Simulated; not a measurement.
Kinetic energies: the exact non-interacting value of the Kohn-Sham orbitals and orbital-free approximations, as 100 (|E| - |E exact|)/|E exact|, negative where the magnitude is too small. Species: Sr [Kr] 5s2; Rb+ [Kr]; Ac+ [Rn] 7s2; Sc18+ [He] 2s1; Br2+ [Ar] 3d10 4s2 4p3. All-electron calculation, non-relativistic Kohn-Sham, PBE, spin-polarised, spherical densities, point nucleus. Program: a radial shooting solver on a logarithmic mesh with Libxc functionals. Every spin shell is full or empty, so the densities are truly spherical. Functionals are evaluated on that one density, not self-consistently.

\begin{tabular}{lrrrrr}
functional & Sr & Rb+ & Ac+ & Sc18+ & Br2+ \\ \hline
exact (hartree) & 3131.29 & 2937.97 & 23720.9 & 474.797 & 2571.12 \\
Thomas-Fermi & -5.76 & -5.81 & -4.45 & -9.95 & -5.95 \\
von Weizsacker & -54.48 & -54.07 & -65.85 & -7.27 & -53.15 \\
TF + vW & +39.76 & +40.12 & +29.71 & +82.79 & +40.90 \\
TF + vW/9 & -0.70 & -0.71 & -0.65 & +0.36 & -0.74 \\
TF + vW/5 & +3.34 & +3.37 & +2.38 & +8.60 & +3.42 \\
LC94 & +0.06 & +0.05 & +0.04 & +0.17 & +0.02 \\
APBEK & +0.13 & +0.13 & +0.06 & +0.12 & +0.10 \\
revAPBEK & +0.34 & +0.34 & +0.19 & +0.92 & +0.32 \\
Perdew 92 & -0.69 & -0.70 & -0.64 & +0.38 & -0.73 \\
Thakkar & -0.48 & -0.48 & -0.79 & +0.34 & -0.49 \\
Pearson & -1.02 & -1.04 & -0.79 & -4.07 & -1.10 \\
LKT & +21.34 & +21.56 & +15.30 & +54.62 & +22.06 \\
PG1 & +16.84 & +17.03 & +11.91 & +47.43 & +17.44 \\
DePristo-Kress & -0.06 & -0.06 & -0.19 & -0.16 & -0.09 \\
Ernzerhof & -0.37 & -0.37 & -0.45 & +3.17 & -0.39 \\
\end{tabular}

Run times: 5 timed runs behind this took 0.12 to 0.46 s of wall time each (median 0.26 s), on one thread (processor not recorded).
